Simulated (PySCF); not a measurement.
Isomers of C4H8FNSi2, mass 145.018 u with the commonest isotopes. Theory: wB97X-D/def2-SVPD in PySCF (dipole) on a GFN2-xTB geometry, gas phase. One conformer each, none proved a minimum here; rigid rotors.

Problem. Order these by rotational constant B, largest first.
A. `[CH3:1][C@@H:2]1[SiH2:3][C@@H:4]([F:5])[Si@@H:6]1[C:7]#[N:8]` with C1–C2–Si3–C4 -130°, C2–Si3–C4–F5 -109°, Si3–C4–Si6–C7 104°, C1–C2–Si6–C4 130°
B. `[N:1]#[C:2][Si@@H:3]1[CH2:4][CH2:5][CH2:6][Si@@H:7]1[F:8]` with C2–Si3–C4–C5 -145°, Si3–C4–C5–C6 51°, C4–C5–C6–Si7 -52°, C5–C6–Si7–F8 146°
C. `[N:1]#[C:2][C@@H:3]1[SiH2:4][SiH2:5][CH2:6][C@H:7]1[F:8]` with C2–C3–Si4–Si5 -94°, C3–Si4–Si5–C6 1°, Si4–Si5–C6–C7 -28°, Si5–C6–C7–F8 -64°
D. `[N:1]#[C:2][C@@H:3]1[CH2:4][SiH2:5][SiH2:6][C@H:7]1[F:8]` with C2–C3–C4–Si5 -71°, C3–C4–Si5–Si6 -26°, C4–Si5–Si6–C7 0°, Si5–Si6–C7–F8 -92°
E. `[CH:1]#[C:2][Si@@H:3]1[CH2:4][C@H:5]([F:6])[SiH2:7][NH:8]1` with C2–Si3–C4–C5 -89°, Si3–C4–C5–F6 85°, C4–C5–Si7–N8 23°, C5–Si7–N8–Si3 -3°

Solution. D (1372 MHz), C (1258 MHz), A (1191 MHz), B (1167 MHz), E (1105 MHz).

Problem. Order these by rotational constant A, smallest first.
A. `[CH3:1][C@@H:2]1[SiH2:3][C@@H:4]([F:5])[Si@@H:6]1[C:7]#[N:8]` with C1–C2–Si3–C4 -130°, C2–Si3–C4–F5 -109°, Si3–C4–Si6–C7 104°, C1–C2–Si6–C4 130°
B. `[CH:1]#[C:2][Si@@H:3]1[CH2:4][C@H:5]([F:6])[SiH2:7][NH:8]1` with C2–Si3–C4–C5 -89°, Si3–C4–C5–F6 85°, C4–C5–Si7–N8 23°, C5–Si7–N8–Si3 -3°
C. `[N:1]#[C:2][Si@@H:3]1[CH2:4][CH2:5][CH2:6][Si@@H:7]1[F:8]` with C2–Si3–C4–C5 -145°, Si3–C4–C5–C6 51°, C4–C5–C6–Si7 -52°, C5–C6–Si7–F8 146°
D. `[N:1]#[C:2][C@@H:3]1[CH2:4][SiH2:5][SiH2:6][C@H:7]1[F:8]` with C2–C3–C4–Si5 -71°, C3–C4–Si5–Si6 -26°, C4–Si5–Si6–C7 0°, Si5–Si6–C7–F8 -92°

Solution. D (1578 MHz), A (1728 MHz), C (1778 MHz), B (2083 MHz).

Problem. Order these by out-of-plane moment Σ m c² = (Ia + Ib − Ic)/2, smallest first.
A. `[N:1]#[C:2][C@@H:3]1[CH2:4][SiH2:5][SiH2:6][C@H:7]1[F:8]` with C2–C3–C4–Si5 -71°, C3–C4–Si5–Si6 -26°, C4–Si5–Si6–C7 0°, Si5–Si6–C7–F8 -92°
B. `[N:1]#[C:2][C@@H:3]1[SiH2:4][SiH2:5][CH2:6][C@H:7]1[F:8]` with C2–C3–Si4–Si5 -94°, C3–Si4–Si5–C6 1°, Si4–Si5–C6–C7 -28°, Si5–C6–C7–F8 -64°
C. `[N:1]#[C:2][Si@@H:3]1[CH2:4][CH2:5][CH2:6][Si@@H:7]1[F:8]` with C2–Si3–C4–C5 -145°, Si3–C4–C5–C6 51°, C4–C5–C6–Si7 -52°, C5–C6–Si7–F8 146°
D. `[CH:1]#[C:2][Si@@H:3]1[CH2:4][C@H:5]([F:6])[SiH2:7][NH:8]1` with C2–Si3–C4–C5 -89°, Si3–C4–C5–F6 85°, C4–C5–Si7–N8 23°, C5–Si7–N8–Si3 -3°
E. `[CH3:1][C@@H:2]1[SiH2:3][C@@H:4]([F:5])[Si@@H:6]1[C:7]#[N:8]` with C1–C2–Si3–C4 -130°, C2–Si3–C4–F5 -109°, Si3–C4–Si6–C7 104°, C1–C2–Si6–C4 130°

Solution. C (49.63 u·Å²), E (61.79 u·Å²), D (85.95 u·Å²), B (114.49 u·Å²), A (116.93 u·Å²).

| SMILES | point group | Ia (u·Å²) | Ib (u·Å²) | Ic (u·Å²) | κ | μa (D) | μb (D) | μc (D) |
| --- | --- | --- | --- | --- | --- | --- | --- | --- |
| C#C[Si@@H]1C[C@H](F)[SiH2]N1 | C1 | 242.61 | 457.25 | 527.95 | -0.74 | 0.14 | 1.34 | 0.65 |
| C[C@@H]1[SiH2][C@@H](F)[Si@@H]1C#N | C1 | 292.45 | 424.16 | 593.04 | -0.23 | 1.95 | 2.27 | 1.25 |
| N#C[Si@@H]1CCC[Si@@H]1F | C1 | 284.20 | 433.03 | 617.97 | -0.27 | 3.98 | 3.15 | 1.75 |
| N#C[C@@H]1C[SiH2][SiH2][C@H]1F | C1 | 320.19 | 368.31 | 454.63 | 0.12 | 1.89 | 0.22 | 1.39 |
| N#C[C@@H]1[SiH2][SiH2]C[C@H]1F | C1 | 285.04 | 401.85 | 457.91 | -0.54 | 2.44 | 0.25 | 0.75 |

Timing: 5 timed runs behind this (TDDFT wB97X-D/def2-SVPD; inputs of 16 atoms) took 59 s to 2.1 min of wall time each (median 2.1 min), on one thread of Arm Neoverse V1 or Arm Neoverse V2. The hosts were shared with other jobs.
